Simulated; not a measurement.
Bk II, configuration [Rn] 5f9 7s1.

All-electron calculation, scalar-relativistic Kohn-Sham, PBE, spin-polarised, spherical densities, point nucleus; open shells are filled with parallel spins first (spin-orbit coupling, left out, can overturn this in heavy ions). Program: a radial shooting solver on a logarithmic mesh with Libxc functionals.

Energy parts (Ry):
| part | energy |
|---|---|
| total | -64154.6962 |
| kinetic | 77494.9297 |
| electron-nucleus | -164254.1082 |
| Hartree | 23644.9173 |
| exchange-correlation | -1040.4349 |

Orbitals (lengths in bohr, moments of r in powers of bohr):
| orbital | occ. | eigenvalue (Ry) | <r> |
|---|---|---|---|
| 1s up | 1 | -9729.626 | 0.01257 |
| 1s down | 1 | -9729.626 | 0.01257 |
| 2s up | 1 | -1857.271 | 0.05275 |
| 2s down | 1 | -1857.269 | 0.05275 |
| 2p up | 3 | -1510.033 | 0.05000 |
| 2p down | 3 | -1510.031 | 0.05000 |
| 3s up | 1 | -477.1000 | 0.1363 |
| 3s down | 1 | -477.0562 | 0.1363 |
| 3p up | 3 | -382.0138 | 0.1420 |
| 3p down | 3 | -381.9675 | 0.1419 |
| 3d up | 5 | -306.7754 | 0.1295 |
| 3d down | 5 | -306.7389 | 0.1295 |
| 4s up | 1 | -125.5657 | 0.2935 |
| 4s down | 1 | -125.5375 | 0.2935 |
| 4p up | 3 | -94.60785 | 0.3188 |
| 4p down | 3 | -94.58460 | 0.3188 |
| 4d up | 5 | -65.97798 | 0.3298 |
| 4d down | 5 | -65.95201 | 0.3298 |
| 4f up | 7 | -36.48317 | 0.3215 |
| 4f down | 7 | -36.44135 | 0.3214 |
| 5s up | 1 | -28.86524 | 0.6012 |
| 5s down | 1 | -28.73014 | 0.6001 |
| 5p up | 3 | -19.08399 | 0.6805 |
| 5p down | 3 | -18.90811 | 0.6790 |
| 5d up | 5 | -9.47622 | 0.7903 |
| 5d down | 5 | -9.26577 | 0.7885 |
| 6s up | 1 | -4.56213 | 1.325 |
| 6s down | 1 | -4.36244 | 1.334 |
| 6p up | 3 | -2.28476 | 1.674 |
| 6p down | 3 | -2.13277 | 1.694 |
| 5f up | 7 | -0.82192 | 1.224 |
| 7s up | 1 | -0.71044 | 3.580 |
| 7s down | 0 | -0.62524 | 3.612 |
| 5f down | 2 | -0.61420 | 1.262 |

The highest occupied level is 5f down at -8.357 eV. The configuration is held as typed, so some empty levels lie below it. Summed over all electrons, <r^2> = 69.92 bohr^2, which gives a Langevin (diamagnetic) susceptibility term of -55.4 x 10^-6 cm^3/mol.

Time and hardware: the calculation behind this took 0.67 s of wall time on one thread (processor not recorded).
